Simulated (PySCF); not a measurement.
Al2(mu-H)2(F)4 (Al2F4H2), SMILES [F][AlH][F].[F][AlH][F] (of the two monomers; the molecule is their bridged dimer), neutral, multiplicity 1.

Coordinates come from a B3LYP-D3(BJ)/def2-SVP optimisation. The isomer is the one that the SMILES or the coordinates give; other isomers of the formula were not compared.

Computed with B3LYP-D3(BJ)/def2-SVP run with PySCF.

Frequencies are harmonic and unscaled.

```tsv
mode	ν (cm⁻¹)	IR (km/mol)	moving atoms (share of kinetic energy)
1	60	5.3	F 92 %
2	87	0.0	F 100 %
3	156	0.0	F 68 %, Al 32 %
4	167	0.0	F 96 %
5	206	0.0	Al 78 %, F 21 %
6	237	118.0	F 67 %, Al 32 %
7	239	101.6	Al 54 %, F 42 %
8	395	0.0	Al 57 %, F 43 %
9	665	0.0	H 98 %
10	774	161.8	F 76 %, Al 24 %
11	821	0.0	F 61 %, Al 38 %
12	875	23.8	H 77 %, F 18 %
13	978	0.0	Al 53 %, F 47 %
14	1014	391.2	Al 49 %, F 32 %, H 20 %
15	1349	0.0	H 99 %
16	1392	415.3	H 95 %
17	1551	869.1	H 97 %
18	1598	0.0	H 99 %
```
